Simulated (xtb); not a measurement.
FIn, triplet, at a GFN2-xTB geometry (such geometries of metal compounds can be far from the true shape) (the spin is typed, not shown lowest).

xtb was given this input:
```
$ xtb mol.xyz --gfn 2 --uhf 2 --ohess --json

# file mol.xyz
2

In    -0.00000000    -0.00000000    -0.34490450
F      0.00000000     0.00000000     1.87781337
```

**Question.** Give the total energy at the end of the optimisation at the level GFN2-xTB (xtb 6.7.1).

**Answer.** -5.790246 Ha

**Question.** Estimate the dipole moment that GFN2-xTB returns for this input.

**Answer.** 1.67 D
